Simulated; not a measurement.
The hassium ion Hs+, configuration [Rn] 5f14 6d5 7s2 (the NIST ground configuration). All-electron calculation, non-relativistic Kohn-Sham, TPSS, spin-unpolarised, spherical densities, point nucleus; meta-GGA in the generalised Kohn-Sham scheme; relativity is left out, which matters for an element this heavy. Program: a radial shooting solver on a logarithmic mesh with Libxc functionals.

Unscreened Slater integrals over Kohn-Sham orbitals (hartree).

integral      value
F0(7s,7s)   0.27831
F0(7s,6d)   0.33022
G2(7s,6d)  0.064096
F0(7s,6p)   0.34372
G1(7s,6p)  0.022215
F0(7s,5f)   0.35999
G3(7s,5f)  0.011002
F0(6d,6d)   0.48837
F2(6d,6d)   0.25973
F4(6d,6d)   0.17371
F0(6d,6p)   0.54997
F2(6d,6p)   0.28080
G1(6d,6p)   0.33665
G3(6d,6p)   0.21102
F0(6d,5f)   0.61467
F2(6d,5f)   0.17513
F4(6d,5f)  0.085396
G1(6d,5f)  0.056096
G3(6d,5f)  0.051427
G5(6d,5f)  0.041733
F0(6p,6p)   0.64819
F2(6p,6p)   0.35683
F0(6p,5f)   0.77532
F2(6p,5f)   0.28556
G2(6p,5f)   0.11568
G4(6p,5f)  0.095527
F0(5f,5f)    1.1849
F2(5f,5f)   0.60467
F4(5f,5f)   0.40295
F6(5f,5f)   0.29937

Derived for the open shells (J is the average intra-shell exchange parameter used in DFT+U). 6d: Racah B = F2/49 - 5 F4/441 = 0.003331 hartree, C = 35 F4/441 = 0.01379 hartree, C/B = 4.14, F4/F2 = 0.669, J = (F2 + F4)/14 = 0.03096 hartree.

Run time: the run behind this took 0.21 s of wall time on one thread (processor not recorded).
